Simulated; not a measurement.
`F/C=C/C(F)(F)F` + `[OH][SnH3]` → `FC(F)(F)[O][SnH3]` + `C=CF` at 700 K and 1 bar (substitution at a C–C bond).

Calculated with an electronic-structure code (gas phase, PBE0-D4/def2-TZVP geometries, no zero-point term in ΔE). CCSD(T)/CBS adds triple-zeta CCSD(T) − MP2 to the extrapolated MP2 energy (def2 sets, frozen cores). Elements past krypton have def2 core potentials. For Sn outer-core shells are correlated without core-valence functions, which leaves a few kJ/mol of doubt a bond.

| species | CCSD(T)/CBS energy (Eh) | H − E (kJ/mol) | S (J/(mol·K)) |
| --- | --- | --- | --- |
| `F/C=C/C(F)(F)F` | -514.50049 | 203.7 | 446.2 |
| `[OH][SnH3]` | -291.59405 | 135.8 | 359.4 |
| `FC(F)(F)[O][SnH3]` | -628.44046 | 183.0 | 497.2 |
| `C=CF` | -177.66469 | 155.1 | 309.1 |

H − E and S are ideal-gas, rigid-rotor, harmonic terms from PBE0-D4/def2-TZVP, for one conformer and one mirror image of each species. 1 Eh = 2625.50 kJ/mol, R = 8.31446 J/(mol·K).

By hand: ΔE, ΔH, ΔS and ΔG.

ΔE = (-628.44046) + (-177.66469) − (-514.50049) − (-291.59405) = -0.01061 Eh = -27.9 kJ/mol. Δ(H − E) = 183.0 + 155.1 − 203.7 − 135.8 = -1.4, so ΔH = -29.3 kJ/mol. ΔS = 497.2 + 309.1 − 446.2 − 359.4 = 0.7 J/(mol·K). ΔG = -29.3 − 700 × (0.7)/1000 = -29.8 kJ/mol.

By hand: the equilibrium constant, and the temperature at which ΔG would vanish if ΔH and ΔS stayed fixed.

log₁₀ K = −ΔG/(RT ln 10) = 2.2. ΔH and −TΔS have one sign here, so there is no such temperature. One of them is within its doubt of zero, so this could turn.

The number of gas molecules stays the same, so ΔS is small and ΔH decides. A doubt of 5 kJ/mol in ΔE shifts log₁₀ K by 0.4 here. Other conformers and mirror images would add mixing entropy, several J/(mol·K) or more a flexible species. Modes under 60 cm⁻¹, often nearly free rotors, make the harmonic entropy too high. These are equilibria of isolated gas molecules and say nothing of rates. Largest T1 diagnostic: 0.014 (customary marks: 0.02 for closed shells, 0.045 for open ones).

Wall times of runs on species here (6 to 9 atoms): PBE0-D4/def2-TZVP relaxation (4 runs), 5.5 to 47 s each on 2 to 4 threads, plus one NVIDIA H100 GPU for one of the runs; PBE0-D4/def2-TZVP vibrational analysis (4 runs), 21 s to 2.8 min each on 2 to 4 threads, plus one NVIDIA H100 GPU for one of the runs. The processor was Arm Neoverse V1 (where recorded). Some hosts and some GPUs were shared with other jobs. The program was a development build.
